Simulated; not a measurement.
Results of a calculation; reference values are marked as such.
Question: All-electron atom: the neptunium ion Np32+ in [Kr] 4d10 4f14 5s1. Level of theory: scalar-relativistic Kohn-Sham, exchange-only LDA, spin-polarised, spherical densities, point nucleus; open shells are filled with parallel spins first (spin-orbit coupling, left out, can overturn this in heavy ions) (a radial shooting solver on a logarithmic mesh with Libxc functionals). Some entries of the table are withheld. Estimate them.

orbital,occ.,eigenvalue (hartree),r(max) (bohr),<1/r> (bohr^-1)
1s up,1,-4414.122,0.007959,125.4
1s down,1,-4414.102,0.007959,125.4
2s up,1,-857.2588,0.04747,29.56
2s down,1,-857.2474,0.04747,29.56
2p up,3,-715.3327,0.04070,24.49
2p down,3,-715.3220,0.04070,24.49
3s up,1,-242.5007,0.1344,10.89
3s down,1,-242.4897,0.1344,10.89
3p up,3,-203.1948,0.1374,9.475
3p down,3,-203.1838,0.1374,9.475
3d up,5,-169.8875,0.1122,8.785
3d down,5,-169.8769,0.1122,8.785
4s up,1,-86.44272,0.2978,4.800
4s down,1,-86.42252,0.2978,4.801
4p up,3,-73.45120,0.3184,4.223
4p down,3,-73.42612,0.3183,4.225
4d up,5,-60.69254,0.3199,3.840
4d down,5,-60.66252,0.3199,3.843
4f up,7,-47.33685,(1),(2)
4f down,7,-47.30594,(3),(4)
5s up,1,-41.91299,0.5898,2.405
5s down,0,-41.76189,0.5889,2.410
5p up,0,(5),0.6395,2.168
5p down,0,(6),0.6385,2.172
6s up,0,-25.02374,1.012,1.467
6s down,0,-24.90694,1.013,1.461

Answer: 
(1) 4f up r(max) (bohr): 0.2744
(2) 4f up <1/r> (bohr^-1): 3.531
(3) 4f down r(max) (bohr): 0.2743
(4) 4f down <1/r> (bohr^-1): 3.534
(5) 5p up eigenvalue (hartree): -37.07342
(6) 5p down eigenvalue (hartree): -36.90888

Timing: the calculation behind this took 0.26 s of wall time on one thread (processor not recorded).
